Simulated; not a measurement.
Born–Oppenheimer molecular dynamics of CH3AsO (6 atoms, charge 0, multiplicity 1). It goes on from the last frame of an earlier run, with new velocities.

Level of theory: RKS BLYP-D4/def2-SVP.

| Quantity | Value |
| --- | --- |
| ensemble | NVT, Nosé–Hoover chain |
| time step | 2.5 fs |
| steps asked | 120 |
| set temperature | 500 K |
| thermostat | time constant 300 fs, chain length 1 |
| seed | 703368 |

First frame:

```xyz
6
Properties=species:S:1:pos:R:3
C 0.102 -0.404 -0.569
O -1.216 0.119 -0.224
As 0.125 1.310 0.533
H 0.257 -0.320 -1.640
H 0.253 -1.407 -0.083
H 0.205 0.569 1.928
```

**Question.** What does the run give?

**Answer.** All steps were run.

```yaml
steps_done: 120
time_covered: 300 fs
mean_temperature_over_the_second_half: 430 K
spread_of_the_potential_energy_over_the_second_half: 12.1 meV per atom
mean_potential_energy_of_the_second_half_above_the_start: 666.5 meV per atom
```

The conserved energy changed by up to 2000 meV per atom, so the integration failed: the time step of 2.5 fs is too long for the fastest motions that this run met, and the later frames carry no physical meaning.

**Question.** What happens to the structure?

**Answer.** Parted: C1–H4 1.08 → 33.05 Å, O2–As3 1.95 → 2.87 Å. It ends as CH2AsO + H. Pairs count as bonded within 1.25 times the sum of covalent radii (0.12 Å more for H–H). The details hang on the random start.

**Question.** How do temperature and energy run in time?

**Answer.** 
| time (fs) | T (K) | potential energy less start (eV) | conserved less start (meV/atom) |
| --- | --- | --- | --- |
| 0.0 | 500 | 0.000 | 0.00 |
| 25.0 | 299 | 0.338 | 38.95 |
| 50.0 | 13175 | 5.177 | 1977.76 |
| 75.0 | 10127 | 5.101 | 1975.97 |
| 100.0 | 7000 | 4.181 | 1969.99 |
| 125.0 | 2933 | 4.497 | 1971.52 |
| 150.0 | 1759 | 4.144 | 1967.38 |
| 175.0 | 1004 | 3.976 | 1968.27 |
| 200.0 | 340 | 4.071 | 1968.09 |
| 225.0 | 244 | 3.986 | 1967.69 |
| 250.0 | 107 | 3.967 | 1967.65 |
| 275.0 | 114 | 3.918 | 1967.25 |
| 300.0 | 41 | 3.927 | 1967.40 |

Run time: 2.3 min on 1 CPU thread of a shared host.
